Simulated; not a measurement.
Cf, configuration [Rn] 5f10 7s2. Method: Dirac Kohn-Sham, RPBE, spin-unpolarised, spherical densities, finite nucleus; open shells fill j = l - 1/2 first; Fermi nuclear charge, rms radius 5.84 fm (estimated from 0.836 A^(1/3) + 0.57 fm); computed with a radial shooting solver on a logarithmic mesh with Libxc functionals.

Spin-orbit splittings of the eigenvalues, e(l+1/2) - e(l-1/2), with zeta = 2 splitting/(2l+1) and mean radii in bohr:

[
 {"shell": "2p", "occ.": "6", "splitting (eV)": "5265", "zeta (eV)": "3510", "<r> j=l-1/2": "0.04100", "<r> j=l+1/2": "0.05209"},
 {"shell": "3p", "occ.": "6", "splitting (eV)": "1233", "zeta (eV)": "822.2", "<r> j=l-1/2": "0.1250", "<r> j=l+1/2": "0.1448"},
 {"shell": "3d", "occ.": "10", "splitting (eV)": "240.6", "zeta (eV)": "96.25", "<r> j=l-1/2": "0.1244", "<r> j=l+1/2": "0.1301"},
 {"shell": "4p", "occ.": "6", "splitting (eV)": "331.6", "zeta (eV)": "221.1", "<r> j=l-1/2": "0.2858", "<r> j=l+1/2": "0.3239"},
 {"shell": "4d", "occ.": "10", "splitting (eV)": "59.54", "zeta (eV)": "23.81", "<r> j=l-1/2": "0.3182", "<r> j=l+1/2": "0.3292"},
 {"shell": "4f", "occ.": "14", "splitting (eV)": "16.32", "zeta (eV)": "4.662", "<r> j=l-1/2": "0.3131", "<r> j=l+1/2": "0.3185"},
 {"shell": "5p", "occ.": "6", "splitting (eV)": "84.12", "zeta (eV)": "56.08", "<r> j=l-1/2": "0.6092", "<r> j=l+1/2": "0.6898"},
 {"shell": "5d", "occ.": "10", "splitting (eV)": "12.50", "zeta (eV)": "5.000", "<r> j=l-1/2": "0.7583", "<r> j=l+1/2": "0.7862"},
 {"shell": "5f", "occ.": "10", "splitting (eV)": "1.603", "zeta (eV)": "0.4581", "<r> j=l-1/2": "1.184", "<r> j=l+1/2": "1.240"},
 {"shell": "6p", "occ.": "6", "splitting (eV)": "12.85", "zeta (eV)": "8.566", "<r> j=l-1/2": "1.462", "<r> j=l+1/2": "1.743"},
 {"shell": "6d", "occ.": "0", "splitting (eV)": "0.3764", "zeta (eV)": "0.1505", "<r> j=l-1/2": "3.763", "<r> j=l+1/2": "4.402"},
 {"shell": "7p", "occ.": "0", "splitting (eV)": "0.5041", "zeta (eV)": "0.3361", "<r> j=l-1/2": "5.655", "<r> j=l+1/2": "6.883"}
]

Time and hardware: the calculation behind this needed 0.29 s of wall time on one thread (processor not recorded).
